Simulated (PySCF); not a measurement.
## Telling isomers of C3H10OSi3 apart by NMR

[PySCF 2.14.0 with density-fitted response routines: GIAO PBE0/pcSseg-1 shieldings; geometry from GFN2-xTB; non-relativistic; no solvent; fast rotation and ring inversion assumed for equivalent nuclei; single conformer]

Scale: 1H (31.72 ppm), 13C (186.93 ppm) vs TMS (reference shieldings calculated alike). Where no couplings were computed, multiplicities follow the n + 1 count of equivalent neighbours, and m marks all less simple cases (inequivalent or close neighbours, rings, F or P nearby). Shifts are as computed. Against solution values, carbons near 30 ppm lie about +3 ppm off and those near 130 ppm about +5 ppm. Of 1309 compounds with measured shifts, 239 miss one by over three times the rms of a fit or turn the order of signals round; such compounds aren't used in these exercises.

(1) Tabulate the signals of `C=C1C[SiH2]O[SiH2][SiH2]1`, `C=C(C=O)[SiH]([SiH3])[SiH3]`, `O=C[C@@H]1C[SiH2][Si@H]1[SiH3]` and their relative energies.

(2) What is the quickest way to tell C=C(C=O)[SiH]([SiH3])[SiH3] from O=C[C@@H]1C[SiH2][Si@H]1[SiH3]?

(3) What is the quickest way to tell C=C1C[SiH2]O[SiH2][SiH2]1 from O=C[C@@H]1C[SiH2][Si@H]1[SiH3]?

(4) What is the quickest way to tell C=C1C[SiH2]O[SiH2][SiH2]1 from C=C(C=O)[SiH]([SiH3])[SiH3]?

Results:

(1) 
```json
{"SMILES": "C=C1C[SiH2]O[SiH2][SiH2]1", "carbon types": "1×C 2×CH2", "δC": "147.2, 134.4, 32.1", "δH": "6.08 (br s, 1H), 5.89 (br s, 1H), 5.69 (m, 2H), 5.11 (m, 2H), 4.29 (m, 2H), 1.99 (m, 2H)", "E rel. (kcal/mol)": "0.0"}
{"SMILES": "C=C(C=O)[SiH]([SiH3])[SiH3]", "carbon types": "1×C 1×CH 1×CH2", "δC": "203.7, 159.3, 154.4", "δH": "9.78 (s, 1H), 7.40 (br s, 1H), 6.96 (br s, 1H), 4.01 (sept, 1H), 3.60 (d, 6H)", "E rel. (kcal/mol)": "59.2"}
{"SMILES": "O=C[C@@H]1C[SiH2][Si@H]1[SiH3]", "carbon types": "2×CH 1×CH2", "δC": "205.7, 43.7, 10.5", "δH": "9.88 (d, 1H), 4.75 (m, 1H), 4.74 (m, 1H), 4.74 (m, 1H), 3.69 (d, 3H), 3.04 (m, 1H), 2.11 (m, 1H), 1.80 (m, 1H)", "E rel. (kcal/mol)": "53.5"}
```

Energies are electronic energies at PBE0/pcSseg-1 on these geometries, without zero-point or thermal terms, each for the one conformer computed, which needn't be the lowest.

(2) Both give the same number of carbon signals, but DEPT or the intensities differ. The first has an α carbon of a C=C–C=O unit (C) at 159.3 ppm, the second an sp3 CH bonded to Si, α to a carbonyl at 43.7 ppm. Their most deshielded carbons lie at 203.7 and 205.7 ppm.

(3) Both give the same number of carbon signals, but DEPT or the intensities differ. The first has a fully substituted alkene carbon (C) at 147.2 ppm, the second an aldehyde carbonyl carbon (CH) at 205.7 ppm. In the proton spectra the most deshielded non-exchanging signals are 6.08 (br s, 1H) and 9.88 (d, 1H).

(4) Both give the same number of carbon signals, but DEPT or the intensities differ. The first has an allylic sp3 CH2 bonded to Si at 32.1 ppm, the second an aldehyde carbonyl carbon (CH) at 203.7 ppm. Their most deshielded carbons lie at 147.2 and 203.7 ppm. In the proton spectra the most deshielded non-exchanging signals are 6.08 (br s, 1H) and 9.78 (s, 1H).

Cost: 3 timed runs behind this (PBE0/pcSseg-1 NMR shielding; inputs of 17 atoms) needed 36 s to 1.8 min of wall time each, on one thread of various Arm Neoverse and Intel Xeon processors. The hosts were shared, so the times are rough.
